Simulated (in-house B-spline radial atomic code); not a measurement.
Ionising Sg VIII (Sg7+) with different functionals

Computed with a B-spline radial code for spherical atoms: scalar-relativistic (spin-free X2C) Hamiltonian, Fermi nucleus of rms radius 5.96664 fm, spin-polarised at highest spin, spherical fractional occupations for the functionals, and exact exchange of hybrids averaged over the configuration. The ionisation energy is the difference of two self-consistent energies, [Rn] 5f13 → [Rn] 5f12, without Breit or QED terms; ε is the level of the shell that loses the electron (its least bound occupied spin orbital). There is no spin-orbit coupling in this Hamiltonian.

```
   method                    rung  ΔSCF (eV)  -ε(5f) (eV)
     PBE0           global hybrid          ?            ?
    B3LYP           global hybrid     130.91       122.63
    TPSSh           global hybrid     131.01       121.32
BHandHLYP           global hybrid          ?            ?
  r2SCAN0           global hybrid     131.27       123.75
    B97-1           global hybrid     130.94       122.79
    HSE06  range-separated hybrid     130.94       122.95
    wB97X  range-separated hybrid     130.78       125.58
CAM-B3LYP  range-separated hybrid     130.81       124.59
  LC-wPBE  range-separated hybrid     130.96       125.49
```

**Question.** What does BHandHLYP give?

**Answer.** ΔSCF 130.48 eV, and -ε(5f) = 126.47 eV.

**Question.** What does PBE0 give?

**Answer.** ΔSCF 130.99 eV, and -ε(5f) = 123.41 eV.

**Question.** Among the functionals, which spreads more, the ΔSCF values or the orbital energies?

**Answer.** The orbital energies: ΔSCF values span about 0.78 eV and the orbital energies 5.16 eV; here energy differences depend much less on the functional than eigenvalues do.

**Question.** How do they compare with the NIST value?

**Answer.** NIST lists 122 eV ± 2.1 (tabulated theory, ground level to ground level). Errors run from +8.48 to +9.27 eV. The correlated functionals all miss on the same side by more than they spread, so the cause is common to them (spin-orbit coupling, Breit-QED terms, multiplet and fine-structure energies, or a listed next ion that isn't the cheapest removal here) and closeness doesn't rank the functionals.

Cost: 10 timed runs behind this took 0.64 to 6.2 s of wall time each (median 1.6 s), on one thread (processor not recorded).
